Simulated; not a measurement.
`FCB(Cl)O[SiH3]` + H₂ → `FCBCl` + silanol  (hydrogenolysis of a B–O bond)

Gas-phase electronic energies from the program, PBE0-D4/def2-TZVP geometries. CCSD(T)/CBS is the MP2 limit (def2-TZVPP, def2-QZVPP) plus CCSD(T) − MP2 in def2-TZVPP, frozen cores. This one scheme is used for every species. Each species was taken in one conformer, which may not be the lowest.

`FCB(Cl)O[SiH3]`:

Cartesian coordinates in Å:
```
F 1.856 -0.770 -1.721
C 0.525 -0.472 -1.946
B -0.235 -0.051 -0.635
Cl -1.959 0.356 -0.816
O 0.357 0.006 0.556
Si -0.166 0.405 2.087
H 0.467 0.331 -2.691
H 0.041 -1.347 -2.398
H 1.010 0.254 2.970
H -0.648 1.806 2.096
H -1.249 -0.519 2.498
```

H₂:

Cartesian coordinates in Å:
```
H 0.250 -0.088 0.262
H -0.250 0.088 -0.262
```

`FCBCl`:

```xyz
7

F     0.142    1.054   -1.379
C    -0.478    0.357   -0.363
B     0.457   -0.495    0.544
Cl    2.169   -0.561    0.294
H    -1.033    1.070    0.265
H    -1.242   -0.301   -0.804
H    -0.014   -1.124    1.443
```

`O[SiH3]`:

```xyz
6

O    -0.996   -0.581    0.559
Si    0.346    0.190   -0.004
H    -1.635   -0.893   -0.083
H     1.152   -0.688   -0.897
H     1.139    0.553    1.193
H    -0.006    1.419   -0.769
```

| species | CCSD(T)/def2-TZVPP energy (Eh) |
| --- | --- |
| `FCB(Cl)O[SiH3]` | -989.60908 |
| H₂ | -1.17233 |
| `FCBCl` | -624.11166 |
| `O[SiH3]` | -366.62321 |

(1) Work out ΔE.

Largest T1 diagnostic among the species: 0.012.

Results:

(1) ΔE = (-624.11166) + (-366.62321) − (-989.60908) − (-1.17233) = 0.04654 Eh = +122.2 kJ/mol. CCSD(T)/CBS gives +122.6 kJ/mol.

In def2-TZVPP, CCSD(T) changes the Hartree–Fock value by +11.9 kJ/mol (the triples alone add +3.9 kJ/mol) and MP2 changes it by +16.4 kJ/mol. The D4 term adds +12.5 kJ/mol with B3LYP and +7.0 kJ/mol with PBE0; it sums over pairs of atoms, weighted by their polarisabilities, and B3LYP, whose exchange is more repulsive, gets the larger term.

B3LYP here is the variant with VWN-RPA as its local correlation; programs differ in this.

Wall-clock times of runs on species here (2 to 11 atoms): CCSD(T)/def2-QZVPP single point, 0.15 s on 2 threads; PBE0-D4/def2-TZVPP single point (4 runs), 0.05 to 3.2 s each on 2 to 4 threads; PBE0-D4/def2-TZVP relaxation (4 runs), 0.15 to 33 s each on 2 to 4 threads; MP2/def2-QZVPP single point (3 runs), 4.3 to 22 s each on 2 to 4 threads; PBE0-D4/def2-TZVP vibrational analysis (3 runs), 0.15 to 77 s each on 2 threads; CCSD(T)/def2-TZVPP single point (4 runs), 0.1 s to 3.9 min each on 2 to 4 threads. They ran on Arm Neoverse V1 or Arm Neoverse V2 (where recorded). Some hosts were shared, and the program was a development build.
